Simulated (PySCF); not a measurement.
Ranking problems on computed properties.

All species are isolated and taken at one optimised geometry (atoms past krypton carry core potentials, spin–orbit coupling is left out); the electronic structure was computed with PySCF and density fitting.

The conformers computed, where there is a choice (atom-mapped SMILES and torsion angles):
- `[O:1]=[C:2]([OH:3])[SiH:4]1[CH2:5][SiH2:6][CH2:7]1`: O1–C2–Si4–C5 45°, H–O3–C2–O1 0°
- `[CH3:1][NH:2][BH2-:3][NH2+:4][CH3:5]`: C1–N2–B3–N4 103°, N2–B3–N4–C5 -179°
- `[CH2:1]=[CH:2][CH2:3][GaH2-:4][O+:5]([CH3:6])[CH3:7]`: C1–C2–C3–Ga4 -110°, C2–C3–Ga4–O5 48°, C3–Ga4–O5–C6 63°
- `[CH2:1]=[CH:2][CH2:3][C@@H:4]([F:5])[CH2:6][N:7]=[CH2:8]`: C1–C2–C3–C4 125°, C2–C3–C4–F5 59°, C3–C4–C6–N7 -53°, C4–C6–N7–C8 -114°
- `[Cl:1][CH2:2][GeH:3]([GeH3:4])[GeH3:5]`: Cl1–C2–Ge3–Ge4 -60°
- `[CH2:1]=[N:2][CH2:3][C@@H:4]1[CH2:5][CH2:6][C@@H:7]1[F:8]`: C1–N2–C3–C4 129°, N2–C3–C4–C5 40°

(1) Rank by electronic spatial extent ⟨r²⟩ about the centre of nuclear charge, highest first (B3LYP/def2-SVPD at PBE0-D3(BJ)/def2-SVP geometries).
A. `C1[SiH2]C[SiH]1C(O)=O`
B. `C=CC[C@@H](F)CN=C`
C. `Clc1cpcs1`
D. `[GaH2-]([O+](C)C)[CH2]C=C`
E. `CN[BH2-][NH2+]C`

(2) By how much do the two ends of that ranking differ?

(3) Rank by dipole moment, lowest first (CAM-B3LYP/def2-SVPD at PBE0-D3(BJ)/def2-SVP geometries).
A. `[InH3]`
B. `C=NC[C@@H]1CC[C@@H]1F`
C. `[O+]#[C-]->[Ag][N]=C=S`
D. `Cl[CH2][GeH]([GeH3])[GeH3]`
E. `[SiH3]P([SiH3])[SiH3]`

(4) By how much do the two ends of that ranking differ?

(5) Rank by static isotropic polarisability, highest first (CAM-B3LYP/def2-SVPD at PBE0-D3(BJ)/def2-SVP geometries).
A. `[O+]#[C-]->[Ag][N]=C=S`
B. `[H][Ge]([H])([H])[OH]`
C. `[SiH3]P([SiH3])[SiH3]`
D. `[N]#[W]([OH])([OH])[OH]`
E. `[C@H]1(CN=C)[C@H](CC1)F`
F. `Cl[CH2][GeH]([GeH3])[GeH3]`
G. `[H][In]([H])[H]`

(6) By how much do the two ends of that ranking differ?

(7) Rank by lowest triplet excitation (Tamm–Dancoff), highest first (TDA CAM-B3LYP/def2-SVPD at PBE0-D3(BJ)/def2-SVP geometries).
A. `[InH3]`
B. `[H][Ge]([H])([H])[OH]`
C. `C=NC[C@@H]1CC[C@@H]1F`
D. `[O+]#[C-]->[Ag][N]=C=S`
E. `Cl[CH2][GeH]([GeH3])[GeH3]`
F. `[N]#[W]([OH])([OH])[OH]`

(8) Give the two extremes of that set in kJ/mol.

(9) Rank by lowest singlet excitation, lowest first (TDDFT CAM-B3LYP/def2-SVPD at PBE0-D3(BJ)/def2-SVP geometries).
A. `C=NC[C@@H]1CC[C@@H]1F`
B. `[N]#[W]([OH])([OH])[OH]`
C. `[SiH3]P([SiH3])[SiH3]`
D. `[GeH3][GeH]([CH2]Cl)[GeH3]`
E. `[O+]#[C-]->[Ag][N]=C=S`
F. `[OH][GeH3]`

(10) By how much do the two ends of that ranking differ?

(11) Rank by HOMO energy, lowest first (CAM-B3LYP/def2-SVPD at PBE0-D3(BJ)/def2-SVP geometries).
A. `C=NC[C@@H]1CC[C@@H]1F`
B. `[H][In]([H])[H]`
C. `[H][Ge]([H])([H])[OH]`
D. `[O+]#[C-]->[Ag][N]=C=S`
E. `Cl[CH2][GeH]([GeH3])[GeH3]`
F. `[SiH3]P([SiH3])[SiH3]`

Results:

(1) B (1292 bohr²), D (1271 bohr²), A (1156 bohr²), C (989 bohr²), E (673 bohr²).

(2) By 619 bohr², between `C=CC[C@@H](F)CN=C` and `CN[BH2-][NH2+]C`.

(3) A (0.00 D), E (0.54 D), B (1.08 D), D (1.60 D), C (8.76 D).

(4) By 8.76 D, between `[O+]#[C-]->[Ag][N]=C=S` and `[H][In]([H])[H]`.

(5) F (126.9 au), C (115.1 au), A (93.4 au), E (77.2 au), D (56.0 au), G (41.4 au), B (37.1 au).

(6) By 89.8 au, between `Cl[CH2][GeH]([GeH3])[GeH3]` and `[H][Ge]([H])([H])[OH]`.

(7) B (6.36 eV), E (5.79 eV), F (4.73 eV), A (4.44 eV), C (4.13 eV), D (3.35 eV).

(8) `[O+]#[C-]->[Ag][N]=C=S`: 323 kJ/mol; `[H][Ge]([H])([H])[OH]`: 614 kJ/mol.

(9) E (3.44 eV), A (4.93 eV), B (5.42 eV), C (6.17 eV), D (6.56 eV), F (6.79 eV).

(10) By 3.35 eV, between `[H][Ge]([H])([H])[OH]` and `[O+]#[C-]->[Ag][N]=C=S`.

(11) C (-9.95 eV), B (-9.53 eV), E (-8.97 eV), A (-8.78 eV), F (-8.53 eV), D (-7.49 eV).

Wall-clock times: TDDFT CAM-B3LYP/def2-SVPD (7 runs, 4 to 18 atoms), 3.2 s to 2.5 min each; TDDFT B3LYP/def2-SVPD (5 runs, 8 to 20 atoms), 48 s to 7 min each. They ran on one thread of various Arm Neoverse and Intel Xeon processors (where recorded). This isn't a like-for-like benchmark. Some hosts were shared, so the times are rough.
